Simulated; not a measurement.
Reactions of CH8O2Si2 (`C[SiH](O)[SiH2]O`).

Calculated with an electronic-structure code (gas phase, PBE0-D4/def2-TZVP geometries, no zero-point term in ΔE). CCSD(T)/CBS is the MP2 limit (def2-TZVPP, def2-QZVPP) plus CCSD(T) − MP2 in def2-TZVPP, frozen cores. This one scheme is used for every species. DFT in def2-TZVPP. B3LYP here is the variant with VWN-RPA as its local correlation; programs differ in this. Elements past krypton have def2 core potentials. For Ge, Sb, Te outer-core shells are correlated without core-valence functions, which leaves a few kJ/mol of doubt a bond. Scalar relativity is left out up to krypton. One conformer a species, not always the lowest.

```csv
reaction,CCSD(T)/CBS(def2) (eV)
`C[SiH](O)[SiH2]O` + `O[SiH2]O` → `C[SiH](O)O[SiH2]O` + `O[SiH3]`,?
`C[SiH](O)[SiH2]O` + `O[SiH2]O[Si](F)(Cl)Cl` → `C[SiH](O)O[SiH2]O` + `O[SiH2][Si](F)(Cl)Cl`,-0.10
`C[SiH](O)[SiH2]O` + `C[SiH2][TeH]` → `C[SiH2][SiH2]O` + `OC[SiH2][TeH]`,2.18
`C[SiH](O)[SiH2]O` + `CCCF` → `O[SiH2][SiH](O)F` + `CCCC`,-1.91
`C[SiH](O)[SiH2]O` + `[CH3][AlH][OH]` → `[CH3][Al]([OH])[SiH2]O` + `C[SiH2]O`,-0.01
`C[SiH](O)[SiH2]O` + `C=C[SiH2]N` → `C=C[SiH2]N[SiH2]O` + `C[SiH2]O`,-0.95
`C[SiH](O)[SiH2]O` + `COB(S)O[SiH3]` → `CO[SiH](O)[SiH2]O` + `CB(S)O[SiH3]`,?
`C[SiH](O)[SiH2]O` + `[OH][GeH2][SiH3]` → `C[SiH](O)[GeH2][OH]` + `O[SiH2][SiH3]`,?
`C[SiH](O)[SiH2]O` + `CN[SiH](S)Cl` → `O[SiH2][SiH](S)Cl` + `CN[SiH](C)O`,-0.09
`C[SiH](O)[SiH2]O` + `CC[CH2][SbH2]` → `C[SiH](O)[SbH2]` + `CCC[SiH2]O`,-0.64
```

Question: Fill in the missing values. (Best estimate.)

Answer: Computed: `C[SiH](O)[SiH2]O` + `O[SiH2]O` → `C[SiH](O)O[SiH2]O` + `O[SiH3]`: -1.54 eV; `C[SiH](O)[SiH2]O` + `COB(S)O[SiH3]` → `CO[SiH](O)[SiH2]O` + `CB(S)O[SiH3]`: +0.21 eV; `C[SiH](O)[SiH2]O` + `[OH][GeH2][SiH3]` → `C[SiH](O)[GeH2][OH]` + `O[SiH2][SiH3]`: +0.01 eV.

Largest T1 diagnostic: 0.013, for `C[SiH](O)[SbH2]`.

Wall-clock times of runs on species here (6 to 15 atoms): PBE0-D4/def2-TZVPP single point (29 runs), 0.9 to 9 s each on 2 to 4 threads, plus one NVIDIA H100 GPU for 6 of the runs; PBE0-D4/def2-TZVP vibrational analysis (15 runs), 22 s to 5.3 min each on 2 to 4 threads. They ran on various AMD EPYC, Arm Neoverse and Intel Xeon processors (where recorded). Some hosts and some GPUs were shared with other jobs. The program was a development build.
